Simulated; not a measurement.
Reactions of `N#C[SiH](F)Cl`.

Isolated molecules relaxed with PBE0-D4/def2-TZVP; ΔE leaves out vibrations. CBS: MP2 limit from def2 TZ/QZ plus the TZ coupled-cluster correction, frozen cores. This one scheme is used for every species. DFT in def2-TZVPP. B3LYP here is the variant with VWN-RPA as its local correlation; programs differ in this. No spin–orbit coupling; open shells (•) take unrestricted orbitals. Each species was taken in one conformer, which may not be the lowest.

```json
{"reaction": "`N#C[SiH](F)Cl` + `[SiH3]`• → `N#C[Si](F)Cl`• + SiH₄", "PBE0-D4 (kcal/mol)": "2.7", "ωB97X-V (kcal/mol)": "3.2", "B3LYP-D4 (kcal/mol)": "2.1", "r2SCAN-D4 (kcal/mol)": "2.4"}
{"reaction": "`N#C[SiH](F)Cl` + `CCOC` → `CCOCC#N` + `F[SiH2]Cl`", "PBE0-D4 (kcal/mol)": "10.1", "ωB97X-V (kcal/mol)": "10.3", "B3LYP-D4 (kcal/mol)": "11.1", "r2SCAN-D4 (kcal/mol)": "11.1"}
{"reaction": "`N#C[SiH](F)Cl` + `[CH3]`• → `N#C[Si](F)Cl`• + CH₄", "PBE0-D4 (kcal/mol)": "-14.9", "ωB97X-V (kcal/mol)": "-12.3", "B3LYP-D4 (kcal/mol)": "-13.8", "r2SCAN-D4 (kcal/mol)": "-13.5"}
{"reaction": "`N#C[SiH](F)Cl` + `COCF` → `N#CCOCF` + `F[SiH2]Cl`", "PBE0-D4 (kcal/mol)": "12.0", "ωB97X-V (kcal/mol)": "12.3", "B3LYP-D4 (kcal/mol)": "13.1", "r2SCAN-D4 (kcal/mol)": "13.2"}
{"reaction": "`N#C[SiH](F)Cl` + `S[SiH2]Cl` → `F[SiH](Cl)S[SiH2]Cl` + `C#N`", "PBE0-D4 (kcal/mol)": "-9.7", "ωB97X-V (kcal/mol)": "-8.5", "B3LYP-D4 (kcal/mol)": "-9.0", "r2SCAN-D4 (kcal/mol)": "-8.9"}
```

(1) Give the CCSD(T)/CBS values in the same order. (Estimate.)

Largest T1 diagnostic: 0.017, for `N#C[Si](F)Cl`•.

Answers

(1) Computed: 4.3, 11.7, -11.3, 13.8, -8.8 kcal/mol.

Wall times of runs on species here (3 to 13 atoms): PBE0-D4/def2-TZVPP single point (14 runs), 0.25 to 9 s each on 2 to 4 threads, plus one NVIDIA H100 GPU for 2 of the runs; PBE0-D4/def2-TZVP vibrational analysis (11 runs), 1.7 s to 5.2 min each on 2 to 4 threads. They ran on various AMD EPYC and Arm Neoverse processors (where recorded). Some hosts and some GPUs were shared, so the times are rough. The program was a development build.
